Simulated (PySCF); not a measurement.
C2H9AlO2, neutral, multiplicity 1. Atoms are numbered in the order given.

```xyz
14

Al    -0.7824     0.7279     0.7287
H     -0.3372     0.4994     2.2463
H     -2.2663     0.3040     0.2820
O     -0.0628     2.0524    -0.1416
H     -0.5930     2.6697    -0.6473
C      0.9041    -0.5328    -1.3873
O      0.3399    -0.6927    -0.0942
C      0.2924    -2.0188     0.3943
H      0.3026    -1.0732    -2.1367
H      0.8926     0.5469    -1.5819
H      1.9371    -0.9144    -1.3880
H      1.3061    -2.4494     0.4073
H     -0.3704    -2.6396    -0.2304
H     -0.0961    -1.9736     1.4203
```
Charge 0, spin multiplicity 1.

Geometry: PBE0-D3(BJ)/def2-SVP. The structure was generated by enumeration; whether it is a known compound was not checked.

Level of theory: TDDFT-PBE0/def2-SVPD run with PySCF.

Vertical excitations. Gas-phase values at a fixed geometry.

Computed UV-visible absorptions:
```tsv
state	energy (eV)	λ (nm)	f	main pairs
S1	6.37	195	0.005	HOMO→LUMO+1 84 %
S2	6.50	191	0.029	HOMO→LUMO 81 %, HOMO→LUMO+1 12 %
S3	6.97	178	0.005	HOMO→LUMO+2 90 %
S4	7.40	168	0.039	HOMO−1→LUMO+1 71 %, HOMO−1→LUMO 15 %
S5	7.55	164	0.021	HOMO→LUMO+3 85 %
S6	7.70	161	0.018	HOMO−1→LUMO 72 %, HOMO−1→LUMO+1 11 %
S7	7.77	160	0.020	HOMO→LUMO+4 60 %, HOMO→LUMO+3 10 %
S8	7.80	159	0.143	HOMO−2→LUMO+1 57 %, HOMO→LUMO+4 21 %
S9	7.90	157	0.009	HOMO→LUMO+5 80 %, HOMO−2→LUMO+1 12 %
S10	7.96	156	0.051	HOMO−2→LUMO 77 %
T1	5.96	208	0	HOMO→LUMO+1 78 %
T2	6.31	196	0	HOMO→LUMO 61 %, HOMO→LUMO+2 15 %, HOMO→LUMO+1 13 %
T3	6.72	185	0	HOMO→LUMO+2 62 %, HOMO→LUMO 24 %, HOMO→LUMO+5 10 %
T4	6.98	178	0	HOMO−1→LUMO+1 80 %
```
Triplets are in the Tamm–Dancoff approximation, which puts them higher than full response would, so one can lie above its singlet here.
